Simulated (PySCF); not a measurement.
Ga2(mu-AsH2)2(H)4 (As2Ga2H8), SMILES [GaH2][AsH2].[GaH2][AsH2] (of the two monomers; the molecule is their bridged dimer), neutral, multiplicity 1.

The structure is a stationary point at r2SCAN-D4/def2-SVP. The isomer is the one that the SMILES or the coordinates give; other isomers of the formula were not compared.

Calculation: TDA-B3LYP/def2-SVPD (PySCF).

Vertical excitations. Isolated molecule, no solvent. State labels are in the subgroup C2.

```
state  symmetry  energy (eV)  λ (nm)      f                            main pairs
-----  --------  -----------  ------  -----  ------------------------------------
S1            B         4.76     260  0.024      HOMO→LUMO 85 %, HOMO→LUMO+1 13 %
S2            B         5.40     229  0.553                      HOMO→LUMO+1 75 %
S3            A         5.44     228  0.000  HOMO−1→LUMO 83 %, HOMO−1→LUMO+1 14 %
S4            A         5.65     220  0.023                      HOMO→LUMO+2 93 %
S5            B         5.78     214  0.143                      HOMO→LUMO+3 89 %
S6            A         5.90     210  0.004  HOMO−1→LUMO+1 52 %, HOMO→LUMO+5 30 %
T1            B         4.35     285      0                        HOMO→LUMO 86 %
T2            B         4.71     263      0                      HOMO→LUMO+1 85 %
```
Triplets are in the Tamm–Dancoff approximation.
